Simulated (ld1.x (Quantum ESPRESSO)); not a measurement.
## Logarithmic derivatives: Mo (Z = 42), PAW

```json
{"Element": "Mo", "Generator": "ld1.x (Quantum ESPRESSO) 7.5", "Type": "PAW", "Functional": "PBE", "Relativity": "scalar-relativistic", "Frozen core": "[Kr]", "Valence charge": "6", "Reference configuration": "4d5 5s1 5p0", "Partial waves": "5s (bound): rcut 2.95, rcutus 3.60 bohr; 5s channel at 0.55 Ry: rcut 2.95, rcutus 3.60 bohr; 5p (bound, empty): rcut 4.40, rcutus 4.80 bohr; 5p channel at 0.4 Ry: rcut 4.40, rcutus 4.80 bohr; 4d (bound): rcut 1.95, rcutus 2.40 bohr; 4d channel at 0.15 Ry: rcut 1.95, rcutus 2.40 bohr", "Local potential": "all-electron potential smoothed inside 2.40 bohr (lloc = -1)", "Core correction": "a·sin(br)/r model core inside 2.35 bohr", "Augmentation charge": "GAUSS, radius 1.40 bohr"}
```

The phase is arctan(r·u′/u) with u = r·R(r), unwrapped; energies in Ry, scanned from -2 to 5 Ry. A pole is an energy at which the radial function vanishes at the test radius. The pseudo phase is shifted by a multiple of π to meet the all-electron one at the reference energy, and phase errors are pseudo minus all-electron; the curves can meet again beyond the range given. Levels narrower than the energy grid can be missing from the lists of poles.

```tsv
channel	radius (bohr)	reference energy (Ry)	poles, all-electron	poles, pseudo	unbroken range about the reference energy with phases within 0.05 rad	phase error 1 Ry above the reference energy (rad)
s	5.17	-0.30	-0.16, 1.62, 4.45	-0.16, 1.64, 4.38	below 2.6	+0.004
p	5.17	-0.08	0.26, 2.13	0.26, 1.77, 2.88	below 0.9	-0.043
d	5.17	-0.28	-0.26, 1.04, 3.16	-0.26, 1.04, 3.17	below 4.4	-0.000
```

Phases in the d channel:

```json
{"E (Ry)": "-2.00", "all-electron": "1.435", "pseudo": "1.435"}
{"E (Ry)": "-1.76", "all-electron": "1.427", "pseudo": "1.427"}
{"E (Ry)": "-1.52", "all-electron": "1.416", "pseudo": "1.416"}
{"E (Ry)": "-1.28", "all-electron": "1.402", "pseudo": "1.402"}
{"E (Ry)": "-1.04", "all-electron": "1.384", "pseudo": "1.384"}
{"E (Ry)": "-0.80", "all-electron": "1.358", "pseudo": "1.358"}
{"E (Ry)": "-0.56", "all-electron": "1.312", "pseudo": "1.312"}
{"E (Ry)": "-0.32", "all-electron": "1.011", "pseudo": "1.011"}
{"E (Ry)": "-0.08", "all-electron": "-1.889", "pseudo": "-1.889"}
{"E (Ry)": "0.16", "all-electron": "-2.171", "pseudo": "-2.171"}
{"E (Ry)": "0.40", "all-electron": "-3.517", "pseudo": "-3.517"}
{"E (Ry)": "0.64", "all-electron": "-4.444", "pseudo": "-4.444"}
{"E (Ry)": "0.88", "all-electron": "-4.643", "pseudo": "-4.643"}
{"E (Ry)": "1.12", "all-electron": "-4.739", "pseudo": "-4.739"}
{"E (Ry)": "1.36", "all-electron": "-4.820", "pseudo": "-4.820"}
{"E (Ry)": "1.60", "all-electron": "-4.935", "pseudo": "-4.935"}
{"E (Ry)": "1.84", "all-electron": "-5.281", "pseudo": "-5.280"}
{"E (Ry)": "2.08", "all-electron": "-7.080", "pseudo": "-7.076"}
{"E (Ry)": "2.32", "all-electron": "-7.613", "pseudo": "-7.612"}
{"E (Ry)": "2.56", "all-electron": "-7.738", "pseudo": "-7.737"}
{"E (Ry)": "2.80", "all-electron": "-7.798", "pseudo": "-7.797"}
{"E (Ry)": "3.04", "all-electron": "-7.837", "pseudo": "-7.837"}
{"E (Ry)": "3.28", "all-electron": "-7.869", "pseudo": "-7.869"}
{"E (Ry)": "3.52", "all-electron": "-7.901", "pseudo": "-7.900"}
{"E (Ry)": "3.76", "all-electron": "-7.938", "pseudo": "-7.936"}
{"E (Ry)": "4.00", "all-electron": "-7.995", "pseudo": "-7.989"}
{"E (Ry)": "4.24", "all-electron": "-8.114", "pseudo": "-8.098"}
{"E (Ry)": "4.48", "all-electron": "-8.677", "pseudo": "-8.544"}
{"E (Ry)": "4.72", "all-electron": "-10.502", "pseudo": "-10.410"}
{"E (Ry)": "4.96", "all-electron": "-10.797", "pseudo": "-10.776"}
```

Cost: the calculation behind this needed 3 s (wall time) on one thread (processor not recorded).
